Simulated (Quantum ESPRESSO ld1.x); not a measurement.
Neutral plutonium, 94 electrons, occupied as [Rn] 5f6 7s2 (the NIST ground configuration). Method: non-relativistic Kohn-Sham, LDA (Slater exchange, Gunnarsson-Lundqvist correlation), spin-unpolarised, spherical densities, point nucleus; relativity is left out, which matters for an element this heavy; computed with ld1.x of Quantum ESPRESSO 7.5.

X-ray form factor f0, the Fourier transform of the density (f0(0) = 94):

sin(theta)/lambda (1/angstrom),f0 (electrons)
0.05,92.171
0.1,88.174
0.15,83.650
0.2,78.965
0.25,74.308
0.3,69.910
0.4,62.263
0.5,55.952
0.6,50.573
0.8,41.940
1,35.554
1.25,29.396
1.5,24.319
2,17.193

The calculation behind this took 0.81 s of wall time on one thread (processor not recorded).
